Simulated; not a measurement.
**Strength of the C–H bond: CH2BrI → CHBrI + H**

Species: CH2BrI (bromoiodomethane) `BrCI`, singlet; CHBrI `Br[CH]I`, doublet; H atom, doublet. 

Shapes, held fixed at every level: PBE0-D4/def2-TZVP. Programs: an electronic-structure code. The zero-point and thermal change to 298 K, harmonic and unscaled (PBE0-D4/def2-TZVP), is -29.1 kJ/mol.

**Question.** Estimate ΔH(298 K) of this reaction.

**Answer.** The highest level, CCSD(T)/def2-TZVPP, gives ΔH(298 K) = +401.0 kJ/mol; the levels span +381.5 to +405.8. The column of differences is taken from that level and isn't an error. No measured value is set beside it here. Open shells run unrestricted unless RO is named. For atoms past krypton def2 sets carry core potentials with scalar relativity. Relativity is left out for Br unless named. Correlated rows may include outer-core shells of Br, I, which these sets cover unevenly. Core time is wall time times threads, on shared x86 and Arm servers, and rough.

| level | kind | ΔH(298 K) (kJ/mol) | less CCSD(T)/def2-TZVPP | core time (sum over the molecules) |
| --- | --- | --- | --- | --- |
| r2SCAN-D4/def2-TZVPP | meta-GGA | +381.5 | -19.5 | 13 s |
| PBE0-D4/def2-TZVPP | global hybrid | +387.4 | -13.6 | 9.9 s |
| wB97M-V/def2-TZVPP | range-separated hybrid | +405.4 | +4.4 | 31 s |
| B2PLYP/def2-TZVPP | double hybrid | +396.4 | -4.6 | 15 s |
| MP2/def2-SVP | perturbation theory | +392.0 | -9.0 | – |
| MP2/def2-TZVPP | perturbation theory | +405.8 | +4.8 | – |
| CCSD(T)/def2-TZVPP | coupled cluster or CI | +401.0 | 0.0 | 2.7 min |

Time and hardware: 21 timed runs behind this (inputs of 4 to 11 atoms) took 1.4 s to 7 min of wall time each (median 3.8 s), on 2 to 4 threads of Intel Xeon 6975P-C or Intel Xeon Platinum 8488C (where recorded). Of these: PBE0-D4/def2-TZVPP single point (3 runs, 4 to 11 atoms), 1.4 to 2.6 s each; PBE0-D4/def2-TZVP vibrational analysis (2 runs, 4 to 5 atoms), 32 to 35 s each. This isn't a like-for-like benchmark. Some hosts were shared, and the program was a development build.
